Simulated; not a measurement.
Ca+, 19 electrons, occupied as [Ar] 4s1.

Method: scalar-relativistic Kohn-Sham, exchange-only LDA, spin-polarised, spherical densities, point nucleus; open shells are filled with parallel spins first; computed with a radial shooting solver on a logarithmic mesh with Libxc functionals.

Energy parts (eV):
part                  energy
total             -18420.073
kinetic            18563.114
electron-nucleus  -43740.317
Hartree             7643.766
exchange            -886.635

Orbitals (lengths in bohr, moments of r in powers of bohr; r(90%) holds 90 % of the orbital's charge):
| orbital | occ. | eigenvalue (eV) | <1/r> | r(90%) |
|---|---|---|---|---|
| 1s up | 1 | -3942.484 | 19.69 | 0.138 |
| 1s down | 1 | -3942.453 | 19.69 | 0.138 |
| 2s up | 1 | -418.1479 | 4.033 | 0.570 |
| 2s down | 1 | -418.1147 | 4.033 | 0.570 |
| 2p up | 3 | -339.5773 | 3.944 | 0.542 |
| 2p down | 3 | -339.5476 | 3.944 | 0.542 |
| 3s up | 1 | -52.2347 | 1.210 | 1.75 |
| 3s down | 1 | -52.1271 | 1.212 | 1.74 |
| 3p up | 3 | -33.4214 | 1.076 | 1.98 |
| 3p down | 3 | -33.2498 | 1.082 | 1.96 |
| 4s up | 1 | -8.9016 | 0.3596 | 5.30 |
| 4s down | 0 | -6.7827 | 0.3672 | 5.42 |

The highest occupied level is 4s up at -8.902 eV. Summed over all electrons, <r^2> = 30.49 bohr^2, which gives a Langevin (diamagnetic) susceptibility term of -24.2 x 10^-6 cm^3/mol.

Cost: the calculation behind this took 0.07 s of wall time on one thread (processor not recorded).
